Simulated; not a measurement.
The numbers below are computed, except where a source is named.
Polarisability of neutral actinium, [Rn] 6d1 7s2, at imaginary frequency. Code: a radial shooting solver on a logarithmic mesh with Libxc functionals. Model: scalar-relativistic Kohn-Sham, LDA (Slater exchange, Perdew-Wang correlation), spin-unpolarised, spherical densities, finite nucleus; Fermi nuclear charge, rms radius 5.6697 fm. Response by self-consistent Sternheimer equations with the Hartree and adiabatic LDA kernel, the relativistic mass of each level held fixed and spin-orbit coupling left out.

w (hartree),alpha1(iw) (bohr^3)
0.00266,185.4
0.0143,181.5
0.0360,165.5
0.0697,135.8
0.118,98.38
0.186,64.19
0.280,39.93
0.413,24.77
0.605,15.46
0.892,9.469
1.35,5.490
2.12,2.924
3.59,1.373
6.94,0.5007
17.5,0.1128

Static values: alpha1 = 185.6 bohr^3 (27.50 angstrom^3; uncoupled 381.5). C6 = 3388, triple-dipole C9 = 433300 atomic units. One-pole (London) frequency 4 C6 / (3 alpha1^2) = 0.131 hartree, against 0.087 for minus the highest occupied eigenvalue. Recommended static value: 203 bohr^3 (Schwerdtfeger and Nagle, 2023 table).

Beside tabulated values, note that spin-unpolarised runs miss the spin-polarisation part of the exchange energy of open shells.

Cost: the run behind this needed 0.88 s (wall time) on one thread (processor not recorded).
